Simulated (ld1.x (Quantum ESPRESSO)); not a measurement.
## An all-electron radial function and its pseudo partner (curium (Cm))

Columns: radius, all-electron u(r) and pseudo u(r) of the 6d shell (level -14.52 eV) of curium in the configuration [Rn] 5f7 6d1 7s0 7p0; PBE, scalar-relativistic, TM scheme, ld1.x (Quantum ESPRESSO) 7.5.

| r (bohr) | all-electron | pseudo |
| --- | --- | --- |
| 0.188 | -0.1216 | -0.0023 |
| 0.375 | -0.0238 | -0.0177 |
| 0.562 | 0.2811 | -0.0561 |
| 0.750 | 0.2576 | -0.1221 |
| 0.938 | 0.0493 | -0.2130 |
| 1.125 | -0.1852 | -0.3193 |
| 1.312 | -0.3812 | -0.4289 |
| 1.500 | -0.5237 | -0.5289 |
| 1.688 | -0.6154 | -0.6080 |
| 1.875 | -0.6657 | -0.6600 |
| 2.062 | -0.6851 | -0.6848 |
| 2.250 | -0.6819 | -0.6855 |
| 2.438 | -0.6629 | -0.6677 |
| 2.625 | -0.6336 | -0.6375 |
| 2.812 | -0.5976 | -0.6000 |
| 3.000 | -0.5577 | -0.5587 |
| 3.188 | -0.5159 | -0.5162 |
| 3.375 | -0.4741 | -0.4741 |
| 3.562 | -0.4329 | -0.4329 |
| 3.750 | -0.3930 | -0.3930 |
| 3.938 | -0.3549 | -0.3549 |
| 4.125 | -0.3194 | -0.3194 |
| 4.312 | -0.2862 | -0.2862 |
| 4.500 | -0.2553 | -0.2553 |
| 4.688 | -0.2270 | -0.2270 |
| 4.875 | -0.2013 | -0.2013 |

Q: How many radial nodes do the two functions have?

A: The all-electron 6d function has n − l − 1 = 3 (the table is too coarse to show those close to the nucleus); the pseudo-wave has 0, since the states of the same l below it are removed with the core.

Q: At about which radius was the pseudo-wave matched?

A: 3.75 bohr. The columns agree to 0.0005 from 3.19 bohr on; several derivatives are matched, so the curves merge somewhat inside the radius.

Q: Is the pseudo-wave norm-conserving?

A: Yes: the TM scheme keeps the norm inside the radius equal to the all-electron one, which fixes the energy derivative of the logarithmic derivative at the level.

The calculation behind this took 2 s on one thread (processor not recorded).
